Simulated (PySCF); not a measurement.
**A ladder of Hamiltonians for Fl⁹⁶⁺ (flerovium, charge +96)**

Occupied: 1s1/2, 2s1/2, 2p1/2, 2p3/2, 3s1/2, 3p1/2, 3p3/2. Hartree-Fock calculated with PySCF 2.14 in an uncontracted even-tempered set (15 s from 21 bohr⁻², ratio 2.7; 14 p from 25 bohr⁻², ratio 2.7), Gaussian nucleus throughout. NR is non-relativistic, sf-X2C the spin-free one-electron X2C Hamiltonian, X2C adds the bare one-electron spin-orbit term, X2C-SNSO screens it by Boettger's factors, DC is four-component Dirac-Coulomb, and the Gaunt and Breit terms are added at first order (total energies over the DC spinors, levels after relaxing the spinors in that mean field). QED terms are absent. Levels marked empty are virtual spinors of this ion; the basis has s and p functions only, so 3d, which can lie below the n = 4 levels, is absent.

| Hamiltonian | E (hartree) |
| --- | --- |
| NR | -29765.0032 |
| sf-X2C | -35942.7725 |
| X2C | -36364.0013 |
| X2C-SNSO | -36345.0769 |
| DC | -36390.5409 |
| DC+Gaunt | -36313.0406 |
| DC+Breit | -36319.7711 |

| level (eV) | NR | sf-X2C | X2C | X2C-SNSO | DC | DC+Gaunt | DC+Breit |
| --- | --- | --- | --- | --- | --- | --- | --- |
| 1s1/2 | -167063.8 | -211825.2 | -211475.1 | -211490.9 | -211987.9 | -210834.6 | -210910.5 |
| 2s1/2 | -37859.1 | -51317.4 | -51211.7 | -51216.3 | -51317.6 | -51157.1 | -51172.7 |
| 2p1/2 | -37191.8 | -40745.9 | -50492.1 | -50209.4 | -50337.5 | -50081.5 | -50098.6 |
| 2p3/2 | -37191.8 | -40745.9 | -38059.0 | -38101.4 | -38152.9 | -38024.9 | -38043.3 |
| 3s1/2 | -15760.7 | -19898.5 | -19868.2 | -19869.6 | -19894.8 | -19853.2 | -19858.5 |
| 3p1/2 | -15469.7 | -16912.1 | -19523.1 | -19450.8 | -19485.3 | -19421.7 | -19427.6 |
| 3p3/2 | -15469.7 | -16912.1 | -16149.3 | -16161.6 | -16174.4 | -16140.7 | -16146.9 |
| 4s1/2 (empty) | -8428.4 | -10055.0 | -10046.7 | -10047.0 | -10056.0 | -10039.7 | -10042.1 |
| 4p1/2 (empty) | -8297.5 | -8938.7 | -9935.5 | -9908.1 | -9921.4 | -9896.9 | -9899.7 |
| 4p3/2 (empty) | -8297.5 | -8938.7 | -8648.5 | -8653.1 | -8657.5 | -8644.8 | -8647.4 |

How large are the two-electron picture-change error of X2C and the Breit correction in the total energy?

X2C-1e lies 26.5396 hartree above Dirac-Coulomb; Gaunt adds 77.5003 and the full Breit term 70.7698 hartree.

| interval (eV) | X2C | X2C-SNSO | DC | DC+Gaunt | DC+Breit |
| --- | --- | --- | --- | --- | --- |
| 2p3/2 − 2p1/2 | 12430 | 12110 | 12180 | 12060 | 12060 |
| 3p3/2 − 3p1/2 | 3374 | 3289 | 3311 | 3281 | 3281 |
| 4p3/2 − 4p1/2 | 1287 | 1255 | 1264 | 1252 | 1252 |

Weight of the small component: 1s1/2 0.216, 2s1/2 0.0540, 2p1/2 0.0547, 2p3/2 0.0411, 3s1/2 0.0207, 3p1/2 0.0207, 3p3/2 0.0169, 4s1/2 0.0102, 4p1/2 0.0104, 4p3/2 0.00840.

The whole ladder took 82 s of wall time on 1 thread of AMD EPYC 7R43 64-Core Processor (shared host), launched as `OMP_NUM_THREADS=1 python relrun3.py TASK.json OUT` (a driver that calls PySCF for each Hamiltonian).
